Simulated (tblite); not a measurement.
All values are computed: GFN2-xTB (tblite) harmonic vibrations without scaling, gas phase. Against measured fundamentals such values can be off by several per cent, at times by over 20. Modes of hydrogen on silicon can be 10 to 20 % off. One conformer each. Thermal functions are those of the rigid rotor and harmonic oscillator, without mixing of conformers.

Problem. Order these by their heat capacity Cp at 298.15 K, highest first (J/(mol K)).
A. `O=CN1CCOCC1`
B. `N#C[C@H]([SiH3])CC=O`
C. `CCCC(=O)N(C)C`
D. `C1[Si@H](C2CC2)C[C@@H]1F`
E. `CC(=O)[C@H](C)C(N)=O`
F. `FC1=CC=CC=C(Cl)C1`

Solution. C (158.4), D (150.7), E (147.6), B (139.0), F (134.9), A (123.0).

```csv
SMILES,atoms,mass (u),symmetry number,modes under 300 cm⁻¹,ZPE (kJ/mol),S translation (J/(mol K)),S rotation,S vibration,S,Cp
CCCC(=O)N(C)C,21,115.10,1,8,481.3,168.0,120.4,130.9,419.3,158.4
F[C@H]1C[Si@@H](C2CC2)C1,19,130.06,1,6,402.6,169.6,121.6,108.9,400.1,150.7
CC(=O)[C@H](C)C(N)=O,17,115.06,1,7,358.8,168.0,118.2,107.8,394.1,147.6
N#C[C@H]([SiH3])CC=O,14,113.03,1,7,250.3,167.8,119.1,106.2,393.2,139.0
FC1=CC=CC=C(Cl)C1,15,144.01,1,4,281.6,170.8,123.5,76.4,370.7,134.9
O=CN1CCOCC1,17,115.06,1,4,367.4,168.0,117.2,67.4,352.6,123.0
```

Entropies and Cp are for 298.15 K and 1 bar.

Cost: of two of the runs behind this (GFN2-xTB harmonic vibrations; inputs of 14 to 19 atoms), the shorter took 0.6 s of wall time and the longer 0.94 s, on one thread of Arm Neoverse V2 or Intel Xeon at 2.5 GHz. The hosts were shared, so the times are rough.
